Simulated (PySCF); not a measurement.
Several molecules and their computed UV-vis stick spectra, shuffled. Computed, not measured: PySCF, TDDFT CAM-B3LYP/def2-SVPD, vertical, gas phase, core orbitals frozen in the response. Geometries: PBE0-D3(BJ)/def2-SVP; one conformer of each isolated species. Triplets are in the Tamm–Dancoff approximation. Relativistic effects are left out although some hold elements past zinc.

A. `C[S][GaH][CH]1CC1`
B. `Cl[Si](Cl)(Cl)c1ccccc1`
C. `O1CCOB1n1cccc1`
D. `[SiH3][C@H](Cl)[GeH3]`
E. `C(COCC)=C`

Lowest singlet levels (six at most, fewer where fewer were computed) with oscillator strengths:

1. 5.22 eV (f 0.072); 5.47 eV (f 0.000); 5.72 eV (f 0.002); 5.96 eV (f 0.019); 6.26 eV (f 0.037); 6.89 eV (f 0.065); T1 4.44 eV
2. 6.36 eV (f 0.013); 6.83 eV (f 0.011); 7.23 eV (f 0.002); 7.72 eV (f 0.158); 7.78 eV (f 0.013); 8.04 eV (f 0.021); T1 5.69 eV
3. 5.83 eV (f 0.079); 5.87 eV (f 0.000); 6.41 eV (f 0.162); 6.81 eV (f 0.013); 6.83 eV (f 0.000); 7.05 eV (f 0.031); T1 3.89 eV
4. 6.97 eV (f 0.095); 7.25 eV (f 0.025); 7.57 eV (f 0.058); 7.68 eV (f 0.367); 7.96 eV (f 0.018); 8.03 eV (f 0.004)
5. 5.31 eV (f 0.008); 5.93 eV (f 0.110); 6.85 eV (f 0.309); 6.86 eV (f 0.841); 6.90 eV (f 0.033); 7.26 eV (f 0.003); T1 3.99 eV

Task: Match each spectrum to its molecule.

Result: 1 = A, 2 = D, 3 = C, 4 = E, 5 = B.
- A: S1 at 5.22 eV, HOMO→LUMO (94%); Löwdin shares by element: HOMO sulfur 71%, carbon 11% or more, gallium 9%; LUMO gallium 53%, sulfur 18%, hydrogen 11% or more, carbon 8% or more; HOMO -8.17 and LUMO -0.13 eV.
- B: S1 at 5.31 eV, HOMO→LUMO (61%), HOMO-1→LUMO+1 (32%); Löwdin shares by element: HOMO carbon 80% or more (atoms not listed hold the other 20%); LUMO carbon 60% or more (atoms not listed hold the other 40%); HOMO -9.07 and LUMO -0.31 eV.
- C: S1 at 5.83 eV, HOMO→LUMO+1 (97%); Löwdin shares by element: HOMO carbon 84% or more (atoms not listed hold the other 16%); LUMO boron 43%, carbon 20% or more, oxygen 5% or more (atoms not listed hold the other 32%); HOMO -7.42 and LUMO 0.79 eV.
- D: S1 at 6.36 eV, HOMO→LUMO (62%), HOMO→LUMO+1 (15%), HOMO→LUMO+2 (13%); Löwdin shares by element: HOMO chlorine 49%, carbon 24%, germanium 11%, silicon 8%; LUMO chlorine 22%, germanium 18%, silicon 15%, carbon 13% (atoms not listed hold the other 31%); HOMO -9.33 and LUMO 0.66 eV.
- E: S1 at 6.97 eV, HOMO→LUMO (87%), HOMO-1→LUMO (8%); Löwdin shares by element: HOMO carbon 44% or more, oxygen 32% (atoms not listed hold the other 24%); LUMO carbon 68% or more, hydrogen 6% or more (atoms not listed hold the other 26%); HOMO -8.77 and LUMO 1.24 eV.
A and B have S1 within 0.10 eV of each other; their strongest listed levels stand at 5.22 eV (f 0.072) and 6.86 eV (f 0.841).

Run times: 5 timed runs behind this (TDDFT CAM-B3LYP/def2-SVPD; inputs of 11 to 18 atoms) needed 78 s to 8.7 min of wall time each (median 3.6 min), on one thread of AMD EPYC or Arm Neoverse V1 (where recorded). Some hosts were shared with other jobs.
